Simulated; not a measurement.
Reaction (redistribution): `C[O][Al]([SH])[Br]` + `[F][In]([Cl])[Cl]` → `[SH][Al]([Cl])[Br]` + `C[O][In]([F])[Cl]`

Gas-phase electronic energies from the program, PBE0-D4/def2-TZVP geometries. CCSD(T)/CBS adds triple-zeta CCSD(T) − MP2 to the extrapolated MP2 energy (def2 sets, frozen cores). Functionals use def2-TZVPP. def2 core potentials past Kr. For Br, In outer-core shells are correlated without core-valence functions, which leaves a few kJ/mol of doubt a bond. Scalar relativity is left out up to krypton. One conformer a species, not always the lowest.

```tsv
level	ΔE (kcal/mol)
revPBE	13.5
BLYP	14.8
r2SCAN0	16.8
CCSD/CBS(def2)	15.4
```

Q: What does CCSD(T)/CBS give? (Estimate.)

A: Computed: +14.5 kcal/mol. The listed levels differ from it by -1.0, 0.3, 2.3, 0.9 kcal/mol.

Largest T1 diagnostic among the species: 0.016.

At CCSD(T), def2-SVP lies +1.3 kcal/mol from the extrapolated value and def2-TZVPP +0.9 kcal/mol. In def2-TZVPP, CCSD(T) changes the Hartree–Fock value by −4.7 kcal/mol (the triples alone add −0.9 kcal/mol) and MP2 changes it by −5.0 kcal/mol.

CCSD(T)/CBS has its own doubt, a few kJ/mol and more with outer-core shells, so smaller differences from it don't rank the levels.

Wall times of runs on species here (4 to 9 atoms): PBE0-D4/def2-TZVPP single point (4 runs), 1.9 to 8.6 s each; CCSD(T)/def2-TZVPP single point (4 runs), 16 s to 3 min each. They ran on 2 to 4 threads of Arm Neoverse V1 (where recorded). Some hosts were shared, and the program was a development build.
